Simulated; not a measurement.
The numbers below are computed, except where a source is named.
All-electron atom: Rn2+ in [Hg] 6p4 (the NIST ground configuration).

Level of theory: Dirac Kohn-Sham, PBEsol, spin-unpolarised, spherical densities, finite nucleus; open shells are shared between the two j in proportion to 2j + 1; Fermi nuclear charge, rms radius 5.6915 fm (a radial shooting solver on a logarithmic mesh with Libxc functionals).

Energy parts (hartree):
| part | energy |
|---|---|
| total | -23604.6991 |
| kinetic | 27958.4962 |
| electron-nucleus | -60077.8377 |
| Hartree | 8932.1135 |
| exchange-correlation | -417.4711 |

Orbitals (lengths in bohr, moments of r in powers of bohr; r(90%) holds 90 % of the orbital's charge):
orbital     occ.  eigenvalue (hartree)   <1/r>      <r^2>      <r>  r(90%)  small-component weight
1s1/2          2             -3614.030   109.1  0.0003156  0.01505  0.0277                1.09e-01
2s1/2          2             -658.1371   27.23   0.004700  0.06255  0.0985                2.53e-02
2p1/2          2             -633.6579   27.20   0.003279  0.05103  0.0857                2.55e-02
2p3/2          4             -532.6344   21.08   0.004453  0.06046  0.0982                2.21e-02
3s1/2          2             -161.9302   9.964    0.03041   0.1626   0.240                8.60e-03
3p1/2          2             -150.7326   9.880    0.02748   0.1533   0.231                8.56e-03
3p3/2          4             -127.8865   8.272    0.03372   0.1704   0.255                7.56e-03
3d3/2          4             -109.5535   8.175    0.02554   0.1475   0.229                7.45e-03
3d5/2          6             -104.7681   7.829    0.02722   0.1526   0.236                7.20e-03
4s1/2          2             -39.13819   4.252     0.1437   0.3566   0.511                3.03e-03
4p1/2          2             -34.18798   4.145     0.1447   0.3564   0.517                2.93e-03
4p3/2          4             -28.44173   3.589     0.1743   0.3917   0.567                2.55e-03
4d3/2          4             -20.39198   3.400     0.1777   0.3925   0.583                2.34e-03
4d5/2          6             -19.32113   3.279     0.1876   0.4035   0.599                2.25e-03
4f5/2          6              -8.80975   2.975     0.1937   0.4044   0.635                1.90e-03
4f7/2          8              -8.55093   2.929     0.1992   0.4102   0.644                1.86e-03
5s1/2          2              -8.10361   1.823     0.6627   0.7695    1.09                8.85e-04
5p1/2          2              -6.30539   1.707     0.7399   0.8110    1.16                7.96e-04
5p3/2          4              -5.10010   1.503     0.9013   0.8952    1.28                6.71e-04
5d3/2          4              -2.51562   1.252      1.272    1.055    1.56                4.84e-04
5d5/2          6              -2.35199   1.207      1.356    1.089    1.61                4.57e-04
6s1/2          2              -1.48557  0.7217      3.659    1.809    2.59                1.81e-04
6p1/2    1.33333              -1.03753  0.6224      4.829    2.073    3.00                1.36e-04
6p3/2    2.66667              -0.87515  0.5496      6.007    2.313    3.34                1.09e-04

The highest occupied level is 6p3/2 at -23.814 eV. The electron density at the nucleus is 3.755e+06 e/bohr^3. For comparison, the ionisation energy in NIST's Atomic Spectra Database is 29 eV (semi-empirical). In exact Kohn-Sham theory the highest level is minus the ionisation energy, but local and semilocal functionals leave it too shallow, through self-interaction and a potential that decays too fast; potentials with the right tail come closer. Summed over all electrons, <r^2> = 55.83 bohr^2, which gives a Langevin (diamagnetic) susceptibility term of -44.2 x 10^-6 cm^3/mol.

Beside tabulated values, note that spin-unpolarised runs miss the spin-polarisation part of the exchange energy of open shells.

Cost: the calculation behind this took 0.13 s on one thread (processor not recorded).
